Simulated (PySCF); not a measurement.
Intended: norbornadiene (C₇H₈), singlet, at a GFN2-xTB geometry, M06/6-31G (PySCF).

Input for PySCF:
```python
from pyscf import gto, scf, dft

mol = gto.M(
    atom='''
C     1.26683248   -0.42587208    0.62680556
C     0.89168852    0.82650885    0.83719261
C    -0.27704302    1.10829002   -0.09587700
C    -1.40792330    0.21291814    0.38927447
C    -1.03277934   -1.03946279    0.17888741
Cc     0.35271100   -0.99408137   -0.44905367
C     0.18130047    0.27364395   -1.30565395
H     2.03257531   -0.99489330    1.11860469
H     1.27385789    1.53800964    1.54410621
H    -0.52455777    2.15356942   -0.25703564
H    -2.30550390    0.58295143    0.84691851
H    -1.54678647   -1.94995151    0.42141699
H     0.69056719   -1.90300486   -0.93849820
H    -0.58178580    0.17473263   -2.07752916
H     1.11291274    0.62691820   -1.74743596
''',
    basis='6-31g',
    charge=0,
    spin=0,
    verbose=5,
)

mf = dft.RKS(mol)
mf.xc = 'm06'
mf.kernel()
mf.analyze()
```

Output, abridged:

```
Traceback (most recent call last):
  File "input.py", line 3, in <module>
  File "site-packages/pyscf/gto/mole.py", line 119, in M
  File "site-packages/pyscf/gto/mole.py", line 2558, in build
  File "site-packages/pyscf/gto/mole.py", line 394, in format_atom
  File "site-packages/pyscf/gto/mole.py", line 394, in <listcomp>
  File "site-packages/pyscf/gto/mole.py", line 373, in str2atm
  File "site-packages/pyscf/data/elements.py", line 1218, in _atom_symbol
RuntimeError: Unsupported atom symbol CC
```

Question: Diagnose this run.

Answer: The element symbol of atom 6 was typed as Cc. The program stops before any SCF cycle: `RuntimeError: Unsupported atom symbol CC`. Mend: type C.
```diff
     atom='''
-C     1.26683248   -0.42587208    0.62680556
-C     0.89168852    0.82650885    0.83719261
-C    -0.27704302    1.10829002   -0.09587700
-C    -1.40792330    0.21291814    0.38927447
-C    -1.03277934   -1.03946279    0.17888741
-Cc     0.35271100   -0.99408137   -0.44905367
-C     0.18130047    0.27364395   -1.30565395
-H     2.03257531   -0.99489330    1.11860469
-H     1.27385789    1.53800964    1.54410621
-H    -0.52455777    2.15356942   -0.25703564
-H    -2.30550390    0.58295143    0.84691851
-H    -1.54678647   -1.94995151    0.42141699
-H     0.69056719   -1.90300486   -0.93849820
-H    -0.58178580    0.17473263   -2.07752916
-H     1.11291274    0.62691820   -1.74743596
+C     1.266832   -0.425872    0.626806
+C     0.891689    0.826509    0.837193
+C    -0.277043    1.108290   -0.095877
+C    -1.407923    0.212918    0.389274
+C    -1.032779   -1.039463    0.178887
+C     0.352711   -0.994081   -0.449054
+C     0.181300    0.273644   -1.305654
+H     2.032575   -0.994893    1.118605
+H     1.273858    1.538010    1.544106
+H    -0.524558    2.153569   -0.257036
+H    -2.305504    0.582951    0.846919
+H    -1.546786   -1.949952    0.421417
+H     0.690567   -1.903005   -0.938498
+H    -0.581786    0.174733   -2.077529
+H     1.112913    0.626918   -1.747436
 ''',
```
The mended run converges to -271.19967 Eh.
